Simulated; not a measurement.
Reactions of CH3BrOSn, SMILES `C[O][Sn][Br]`.

Isolated molecules relaxed with PBE0-D4/def2-TZVP; ΔE leaves out vibrations. CCSD(T)/CBS is the MP2 limit (def2-TZVPP, def2-QZVPP) plus CCSD(T) − MP2 in def2-TZVPP, frozen cores. This one scheme is used for every species, atoms too. Double bonds are as drawn, so ΔE can hold a change between cis and trans. DFT in def2-TZVPP. No spin–orbit coupling; open shells (•) take unrestricted orbitals. Spin–orbit coupling would lower the free atoms: a little for C, O; clearly for Br; strongly for Sn. Elements past krypton have def2 core potentials. Bonds to Br, Sn are less sure, by a few kJ/mol each and by 10 to 20 or more in all where they break to atoms, as the def2 sets lack core-valence functions. Scalar relativity is left out up to krypton. One conformer a species, not always the lowest.

```csv
reaction,CCSD(T)/CBS(def2) (kcal/mol)
`C[O][Sn][Br]` + HCl → `C[O][Sn][Cl]` + HBr,?
`C[O][Sn][Br]` + `N[SiH](N)Cl` → `C[O][Sn][NH2]` + `N[SiH](Cl)Br`,22.0
`C[O][Sn][Br]` + `F/C=C(\F)Cl` → `C[O][Sn][F]` + `F/C=C(/Cl)Br`,?
`C[O][Sn][Br]` → `[CH2]` (triplet) + `[OH][Sn][Br]`,93.4
`C[O][Sn][Br]` + CH₃OH → `C[O][Sn][O]C` + HBr,22.5
`C[O][Sn][Br]` + `N=C(O)Cl` → `[OH][Sn][Br]` + `COC(=N)Cl`,3.9
`C[O][Sn][Br]` → Br• + C• + 3 H• + O• + Sn•,?
`C[O][Sn][Br]` + `C[O][Sn]([OH])([Cl])[Cl]` → `C[O][Sn][O]C` + `[OH][Sn]([Cl])([Cl])[Br]`,5.2
`C[O][Sn][Br]` + NH₃ → `C[O][Sn][NH2]` + HBr,28.7
`C[O][Sn][Br]` + H₂O → `[OH][Sn][Br]` + CH₃OH,3.9
```

(1) Fill in the missing values. (Best estimate.)

Largest T1 diagnostic: 0.017, for `C[O][Sn][F]`.

Answers

(1) Computed: `C[O][Sn][Br]` + HCl → `C[O][Sn][Cl]` + HBr: +3.6 kcal/mol; `C[O][Sn][Br]` + `F/C=C(\F)Cl` → `C[O][Sn][F]` + `F/C=C(/Cl)Br`: +3.2 kcal/mol; `C[O][Sn][Br]` → Br• + C• + 3 H• + O• + Sn•: +575.1 kcal/mol.

Wall-clock times of runs on species here (2 to 11 atoms): PBE0-D4/def2-TZVPP single point (20 runs), 0.2 to 6.5 s each on 2 to 4 threads, plus one NVIDIA H100 GPU for one of the runs; PBE0-D4/def2-TZVP vibrational analysis (19 runs), 0.8 s to 3.1 min each on 2 to 4 threads. They ran on various AMD EPYC, Arm Neoverse and Intel Xeon processors (where recorded). Some hosts and some GPUs were shared with other jobs. The program was a development build.
